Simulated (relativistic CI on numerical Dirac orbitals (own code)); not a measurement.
Slater and spin-orbit integrals, Fr²⁹⁺

Method of calculation: Dirac-Coulomb-Breit CI, separate exchange-only KLI orbitals for each configuration, model QED, unscaled Slater integrals (own radial code, finite nucleus).

Slater integrals F^k, G^k are unscaled and averaged over j, outside the closed core [Ar] 3d10; ζ comes from projecting the Hamiltonian with its Breit term on Σ l·s of the shell.

- 4s2 4p6 4d10 4f12: F^2(4f,4f) = 281450, F^4(4f,4f) = 182530, F^6(4f,4f) = 133170, ζ(4f) = 18563 cm⁻¹; <r>(4f) = 0.3683, <r^2>(4f) = 0.1567 (bohr units).
- 4s2 4p6 4d10 4f11 5s: F^2(4f,4f) = 284060, F^4(4f,4f) = 184340, F^6(4f,4f) = 134530, ζ(4f) = 18939, G^3(4f,5s) = 41318 cm⁻¹; <r>(4f) = 0.3654, <r^2>(4f) = 0.1542, <r>(5s) = 0.6577, <r^2>(5s) = 0.482 (bohr units).
- 4s2 4p6 4d9 4f13: ζ(4d) = 106210, F^2(4d,4f) = 263190, F^4(4d,4f) = 171090, G^1(4d,4f) = 285390, G^3(4d,4f) = 191170, G^5(4d,4f) = 138750, ζ(4f) = 18432 cm⁻¹; <r>(4d) = 0.3776, <r^2>(4d) = 0.1635, <r>(4f) = 0.3687, <r^2>(4f) = 0.157 (bohr units).

Averages of the first 10 configurations, taken without configuration mixing, which lowers the lowest level and can move excited configurations by several eV; other configurations of the list can lie among them:

```csv
Configuration,Parity,States,Average energy above the lowest level (eV)
4s2 4p6 4d10 4f12,even,91,10.1
4s2 4p6 4d10 4f11 5s,odd,728,142.3
4s2 4p6 4d9 4f13,odd,140,337.1
4s2 4p6 4d10 4f10 5s2,even,1001,286.0
4s2 4p6 4d10 4f11 5p,even,2184,238.9
4s2 4p6 4d10 4f10 5s 5p,odd,12012,379.3
4s2 4p6 4d8 4f14,even,45,666.8
4s2 4p5 4d10 4f13,even,84,652.4
4s2 4p6 4d9 4f12 5s,even,1820,467.4
4s2 4p6 4d10 4f11 5f,even,5096,478.2
```

Timing: the run behind this took 2.6 s (wall time) on one thread (processor not recorded).
